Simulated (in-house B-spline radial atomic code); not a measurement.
Radial electron density of the francium ion Fr¹³⁺, [Xe] (4f5/2)5 (4f7/2)8 5d7. Level of theory: Dirac-Hartree-Fock, average of the jj configuration, Fermi nucleus of rms radius 5.6951 fm; calculated with a radial B-spline atomic code at the basis-set limit.

Columns: r (bohr), 4πr²n(r) (electrons per bohr), bar.

```
0.000345    3.587 #
0.000423    4.895 #
0.000519    6.649 ##
0.000636    8.967 ##
0.000779    12.01 ###
0.000955    16.01 ####
 0.00117    21.15 ######
 0.00144    27.85 #######
 0.00176    35.96 ##########
 0.00216    46.06 ############
 0.00264    57.79 ###############
 0.00324    71.47 ###################
 0.00397    86.21 #######################
 0.00487    101.2 ###########################
 0.00596    114.7 ##############################
 0.00731    125.2 #################################
 0.00896    130.6 ###################################
   0.011    130.2 ##################################
  0.0135    124.7 #################################
  0.0165    118.1 ###############################
  0.0202    115.5 ###############################
  0.0248    122.3 ################################
  0.0304    138.8 #####################################
  0.0372    157.5 ##########################################
  0.0456    166.1 ############################################
  0.0559    157.3 ##########################################
  0.0685    139.5 #####################################
   0.084      133 ###################################
   0.103    146.6 #######################################
   0.126    158.9 ##########################################
   0.155    142.2 ######################################
    0.19      107 ############################
   0.232    92.67 #########################
   0.285    105.2 ############################
   0.349    106.2 ############################
   0.428    77.84 #####################
   0.524    46.67 ############
   0.643    33.29 #########
   0.788    28.39 ########
   0.966    19.48 #####
    1.18    9.138 ##
    1.45    2.631 #
    1.78   0.4431 
    2.18  0.04014 
    2.67 0.001657 
    3.27 2.598e-05
```

On this grid the curve has 4 maxima, near 0.00896, 0.0456, 0.126, 0.349 bohr.

The 4f5/2 radial function P(r) = rR(r), positive near the nucleus, with its small component Q(r) (sign convention: Q ≈ (P' + κP/r)/2c):

| r (bohr) | P | Q |
| --- | --- | --- |
| 0.0165 | 0.001778 | 0.002258 |
| 0.0248 | 0.007136 | 0.006175 |
| 0.0372 | 0.02676 | 0.01541 |
| 0.0559 | 0.09168 | 0.03411 |
| 0.084 | 0.2725 | 0.06349 |
| 0.126 | 0.6623 | 0.09302 |
| 0.19 | 1.248 | 0.09912 |
| 0.285 | 1.662 | 0.06844 |
| 0.428 | 1.453 | 0.02571 |
| 0.643 | 0.7539 | 0.002726 |
| 0.966 | 0.1998 | -0.0009487 |
| 1.45 | 0.02129 | -0.0002113 |

The calculation behind this took 1.3 s of wall time on one thread (processor not recorded).
